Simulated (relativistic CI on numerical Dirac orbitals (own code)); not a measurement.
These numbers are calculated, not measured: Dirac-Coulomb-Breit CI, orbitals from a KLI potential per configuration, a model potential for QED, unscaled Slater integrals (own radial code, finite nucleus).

The strongest absorption lines from the ground level of an ion, among the configurations computed and to levels below about 2960 eV (vacuum wavelength in Å, gf): 4.1959 (0.5), 4.2417 (0.69), 4.2751 (1.2), 4.5928 (0.68), 4.7340 (0.66), 4.7532 (0.4), 20.718 (1.6), 21.859 (0.53).

**Question.** Which ion is it?
A. Re⁴⁹⁺
B. Th⁶⁴⁺
C. Hg⁵⁴⁺
D. At⁵⁹⁺

**Answer.** D. At⁵⁹⁺ has 26 electrons and the ground level 3s²3p⁶3d⁸ ³F4; the strongest line goes to 3s²3p⁵3d⁹ ³D°3. The pattern of lines fixes the number of electrons, and along that sequence the line energies rise steadily with the charge (about as its square where n changes within one kind of shell, about linearly where n is kept but much faster in heavy ions where fine structure, which grows about as Z⁴, sets the gap, and irregularly where shells cross), which fixes Z. Configurations outside the model, such as inner-shell arrays, can give stronger lines. At this charge energies of transitions that change n are usually good to better than 1 %, and those within a shell (Δn = 0) to a few per cent.

LS names give the leading component of a level, which can be under half, so a name can repeat, a term be missing and a line seem to break the LS rules.

Run time: the calculation behind this needed 1.6 s on one thread (processor not recorded).
